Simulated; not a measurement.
Isomers

Structures of CH5B2Cl, singlet, relaxed at PBE0-D4/def2-TZVP (vibrations not checked; lower isomers may exist, and structures with a doubtful reference or unclear bonds are left out). Program: an electronic-structure code. Basis: def2-TZVPP. Cores are frozen in the correlated methods. B3LYP uses VWN-RPA correlation.

Question: Rank them by CCSD(T) energy, lowest first, and give each one's height above the lowest. Links in brackets join atoms within 1.22 times the sum of their covalent radii (1.1 for two metals). (To be estimated.)
A.
a complex of CH₄B₂ ([H]1[BH]2[CH][BH]12) + HCl
```
9
angstrom
B -0.7658 0.5188 0.0518
C 0.0644 -0.3983 0.7803
B 0.8458 0.0771 -0.3258
Cl -1.1743 -3.2280 -1.1323
H 0.0110 0.8977 -0.9617
H -1.7910 1.0941 -0.0918
H -0.7386 -2.1550 -0.5673
H 0.0950 -1.0277 1.6498
H 1.8544 0.0959 -0.9465
```
B.
CH₅B₂Cl ([CH3][BH][BH][Cl])
```
9
angstrom
C 0.1789 0.6546 -1.1065
B 0.1260 -0.5675 -0.1414
B -0.0309 -0.4618 1.5107
Cl -1.6410 -0.3255 2.1966
H 0.7863 0.4845 -1.9985
H 0.4354 1.6147 -0.6566
H -0.8578 0.7435 -1.4730
H 0.1374 -1.6667 -0.6349
H 0.8658 -0.4759 2.3036
```
C.
CH₅B₂Cl ([BH2][CH2][BH][Cl])
```
9
angstrom
B -0.6541 1.1550 0.0484
C 0.1080 -0.0680 0.6304
B 0.5660 -0.9569 -0.5531
Cl -0.1367 -2.5362 -0.8230
H -0.0928 1.9092 -0.6926
H -1.8035 1.3517 0.3133
H 1.0532 0.3571 1.0091
H -0.4282 -0.6096 1.4082
H 1.3881 -0.6023 -1.3407
```

Answer: By the calculation: C (0.000 eV), B (0.361 eV), A (1.506 eV). Heights count from the lowest.

Question: Do PBE-D4, r2SCAN-D4, PBE0-D4, B3LYP-D4, wB97M-V, HF, MP2 give the same order? (Judge from chemistry; the calculation decides.)

Answer: By the calculation: All do.

The T1 diagnostic stays at or below 0.012.

For scale, one of the runs: CCSD(T)/def2-TZVPP, 205 basis functions, launched by `dft run in.yaml --threads 2 --pin off --events-out ev --progress --plain --max-ram 4352MiB`. Time: 66 s of wall clock on 2 CPU threads of an Arm Neoverse V1; the host was shared. Peak host memory: 2.6 GiB.
